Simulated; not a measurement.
Computed with an electronic-structure code on PBE0-D4/def2-TZVP structures; ΔE is electronic, products minus reactants. CBS: MP2 limit from def2 TZ/QZ plus the TZ coupled-cluster correction, frozen cores. DFT in def2-TZVPP. def2 core potentials past Kr. For Sn outer-core shells are correlated without core-valence functions, which leaves a few kJ/mol of doubt a bond. Scalar relativity is left out up to krypton. Each species was taken in one conformer, which may not be the lowest.

`C[CH](C)[Zn][NH2]` + `[OH][Sn][OH]` → `CC(C)[O][Sn][OH]` + `[NH2][ZnH]`  (substitution at a C–Zn bond)

CCSD(T)/CBS gives +39.4 kJ/mol.

Q: Another level gave +39.0 kJ/mol. Which?
A. HF/def2-TZVPP
B. PBE0-D4/def2-TZVPP
C. SCS-MP2/def2-TZVPP
D. ωB97X-V/def2-TZVPP

A: C. SCS-MP2/def2-TZVPP 39.0, ωB97X-V 28.5, HF/def2-TZVPP 18.2, PBE0-D4 34.2 kJ/mol.

Largest T1 diagnostic among the species: 0.018.

In def2-TZVPP, CCSD(T) changes the Hartree–Fock value by +17.1 kJ/mol (the triples alone add +0.7 kJ/mol) and MP2 by +26.5 kJ/mol. The D4 term adds −8.4 kJ/mol with B3LYP and −4.9 kJ/mol with PBE0; it sums over pairs of atoms, weighted by their polarisabilities, and B3LYP, whose exchange is more repulsive, gets the larger term.

CCSD(T)/CBS has its own doubt, a few kJ/mol and more with outer-core shells, so smaller differences from it don't rank the levels.

B3LYP here is the variant with VWN-RPA as its local correlation; programs differ in this.

Wall times of runs on species here (5 to 14 atoms): PBE0-D4/def2-TZVPP single point (4 runs), 1.3 to 5.5 s each on 2 to 4 threads, plus one NVIDIA H100 GPU for one of the runs; PBE0-D4/def2-TZVP vibrational analysis (3 runs), 24 s to 5.1 min each on 2 to 4 threads. They ran on AMD EPYC 7R13 or Arm Neoverse V1 (where recorded). Some hosts and some GPUs were shared with other jobs. The program was a development build.
